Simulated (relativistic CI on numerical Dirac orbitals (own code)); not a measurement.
Radial Dirac CI calculation of Rn XXX: levels, rates and radial parameters.

Command:

```sh
python run_levels.py task.json out
```

Input:

```
atom Rn  Z=86  charge=29  electrons=57
nucleus A=222  rms_radius_fm=5.6915
hamiltonian dirac-coulomb  breit=on  qed=on  c_scale=1
orbitals kli  potential=per-configuration
slater_scale 1
correlation none
mixing on
configurations
  [Kr] 4d10 4f11
  [Kr] 4d10 4f10 5s
  [Kr] 4d9 4f12
  [Kr] 4d10 4f9 5s2
  [Kr] 4d10 4f10 5p
  [Kr] 4d10 4f9 5s 5p
  [Kr] 4d8 4f13
  [Kr] 4d10 4f9 5p2
  [Kr] 4d10 4f10 5d
  [Kr] 4d10 4f9 5s 5d
  [Ar] 3d10 4s2 4p5 4d10 4f12
  [Kr] 4d9 4f10 5s2
  [Kr] 4d9 4f11 5s
  [Kr] 4d10 4f10 5f
  [Kr] 4d10 4f10 6s
  [Ar] 3d10 4s 4p6 4d10 4f12
  [Kr] 4d9 4f11 5p
  [Ar] 3d10 4s2 4p4 4d10 4f13
  [Kr] 4d10 4f10 6p
  [Kr] 4d8 4f12 5s
  [Kr] 4d10 4f10 5g
  [Kr] 4d10 4f10 6d
  [Kr] 4d8 4f12 5p
  [Ar] 3d10 4s2 4p5 4d10 4f10 5s2
  [Ar] 3d10 4s2 4p5 4d9 4f13
  [Kr] 4d10 4f10 7s
  [Kr] 4d10 4f10 6g
  [Ar] 3d10 4s2 4p5 4d10 4f11 5s
  [Ar] 3d10 4p6 4d10 4f13
  [Ar] 3d10 4s 4p6 4d10 4f10 5s2
  [Ar] 3d10 4s 4p6 4d9 4f13
  [Ar] 3d10 4s 4p6 4d9 4f12 5s
  [Ar] 3d10 4s 4p6 4d10 4f11 5s
  [Ar] 3d10 4s2 4p4 4d10 4f12 5s
  [Ar] 3d10 4s 4p5 4d10 4f13
  [Ar] 3d10 4s 4p5 4d10 4f12 5s
end
```

Hardware: one thread of Neoverse-V2, on a shared host. Rates were computed among at most 200 levels.

(1) How large is the problem, and how long does it take?

## Answers

(1) 27718 determinants at the lowest M give 27718 levels; 300 SCF iterations in all; about 91 s of CPU and 2.1 GiB at the peak.
